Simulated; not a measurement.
`BB1OC1F` + HCl → `BCl` + `FC1BO1` at 600 K and 1 bar (cleavage of the B–B bond).

Computed with an electronic-structure code on PBE0-D4/def2-TZVP structures; ΔE is electronic, products minus reactants. CBS: MP2 limit from def2 TZ/QZ plus the TZ coupled-cluster correction, frozen cores. This one scheme is used for every species.

```json
{"species": "`BB1OC1F`", "CCSD(T)/CBS energy (Eh)": "-264.35927", "H − E (kJ/mol)": "171.7", "S (J/(mol·K))": "376.5"}
{"species": "HCl", "CCSD(T)/CBS energy (Eh)": "-460.38127", "H − E (kJ/mol)": "35.4", "S (J/(mol·K))": "207.2"}
{"species": "`BCl`", "CCSD(T)/CBS energy (Eh)": "-485.78909", "H − E (kJ/mol)": "80.5", "S (J/(mol·K))": "267.8"}
{"species": "`FC1BO1`", "CCSD(T)/CBS energy (Eh)": "-238.98850", "H − E (kJ/mol)": "127.0", "S (J/(mol·K))": "317.9"}
```

H − E and S are ideal-gas, rigid-rotor, harmonic terms from PBE0-D4/def2-TZVP, for one conformer and one mirror image of each species. 1 Eh = 2625.50 kJ/mol, R = 8.31446 J/(mol·K).

**Question.** By hand: ΔE, ΔH, ΔS and ΔG.

**Answer.** ΔE = (-485.78909) + (-238.98850) − (-264.35927) − (-460.38127) = -0.03705 Eh = -97.3 kJ/mol. Δ(H − E) = 80.5 + 127.0 − 171.7 − 35.4 = 0.4, so ΔH = -96.9 kJ/mol. ΔS = 267.8 + 317.9 − 376.5 − 207.2 = 2.0 J/(mol·K). ΔG = -96.9 − 600 × (2.0)/1000 = -98.1 kJ/mol.

**Question.** By hand: the equilibrium constant, and the temperature at which ΔG would vanish if ΔH and ΔS stayed fixed.

**Answer.** log₁₀ K = −ΔG/(RT ln 10) = 8.5. ΔH and −TΔS have one sign here, so there is no such temperature. One of them is within its doubt of zero, so this could turn.

The number of gas molecules stays the same, so ΔS is small and ΔH decides. A doubt of 5 kJ/mol in ΔE shifts log₁₀ K by 0.4 here. Other conformers and mirror images would add mixing entropy, several J/(mol·K) or more a flexible species. These are equilibria of isolated gas molecules and say nothing of rates. Largest T1 diagnostic: 0.016 (customary marks: 0.02 for closed shells, 0.045 for open ones).

Wall times of runs on species here (2 to 8 atoms): PBE0-D4/def2-TZVP relaxation (4 runs), 0.65 to 34 s each; PBE0-D4/def2-TZVP vibrational analysis (4 runs), 1.5 s to 1.8 min each. They ran on 2 threads of Arm Neoverse V1 (where recorded). Some hosts were shared with other jobs. The program was a development build.
